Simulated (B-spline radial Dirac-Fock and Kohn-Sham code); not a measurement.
# X-ray scattering factor of Rf⁸¹⁺

System: rutherfordium as Rf⁸¹⁺, [Ar] 3d5 (predicted ground configuration).

Input of the calculation (task.json; shells as n, l, electrons):

```json
{"items": [{
  "Z": 104,
  "q": 81,
  "cfg": [[1, 0, 2], [2, 0, 2], [2, 1, 6], [3, 0, 2], [3, 1, 6], [3, 2, 5]],
  "A": 267,
  "rrms": 5.9532,
  "do": ["scatter"],
  "s": [0.0, 0.05, 0.1, 0.15, 0.2, 0.25, 0.3, 0.35, 0.4, 0.45, 0.5, 0.6, 0.7, 0.8, 0.9, 1.0, 1.1, 1.2, 1.4, 1.6, 1.8, 2.0, 2.5, 3.0, 3.5, 4.0, 5.0, 6.0],
  "pz": [0, 0.1, 0.2, 0.3, 0.4, 0.5, 0.6, 0.8, 1.0, 1.2, 1.4, 1.6, 1.8, 2.0, 2.5, 3.0, 4.0, 5.0, 7.0, 10.0, 15.0, 20.0, 30.0, 40.0, 60.0, 100.0],
  "hv_scatter": [2000, 5000, 8047.8, 17479.3, 30000, 50000, 100000, 200000]
}]}
```

Launch: `python xray_run.py task.json out`

Model: Dirac-Fock orbitals of the configuration average with a finite nucleus. Program: a radial B-spline solver. f₀ is the Fourier transform of the spherical electron density, S the Waller-Hartree incoherent function, and s = sin θ/λ. The electron scattering factor follows from the Mott-Bethe formula f_e = 0.023934 Å⁻¹·(Z − f₀)/s².

```
s (Å⁻¹)      f₀       S  f_e (Å)
      0  23.000   0.000        –
   0.05  22.996   0.004  775.502
    0.1  22.983   0.016  193.906
   0.15  22.962   0.036   86.203
    0.2  22.933   0.064   48.506
   0.25  22.895   0.100   31.058
    0.3  22.850   0.143   21.581
   0.35  22.796   0.194   15.866
    0.4  22.734   0.253   12.156
   0.45  22.664   0.319    9.613
    0.5  22.586   0.393    7.794
    0.6  22.407   0.561    5.425
    0.7  22.199   0.757    3.996
    0.8  21.961   0.977    3.068
    0.9  21.697   1.222    2.432
      1  21.407   1.488    1.977
    1.1  21.093   1.774    1.640
    1.2  20.757   2.077    1.384
    1.4  20.026   2.728    1.025
    1.6  19.230   3.424    0.793
    1.8  18.385   4.149    0.632
      2  17.508   4.887    0.518
    2.5  15.273   6.718    0.340
      3  13.139   8.425    0.242
    3.5  11.251   9.948    0.181
      4   9.678  11.276    0.141
      5   7.474  13.412    0.092
      6   6.210  15.017    0.065
```

f₀ starts at the number of electrons, 23, and has fallen to half at s ≈ 3.43 Å⁻¹. The sum of ⟨r²⟩ over the electrons is 0.2277 bohr². For an ion f_e diverges as s goes to zero, because of the net charge.
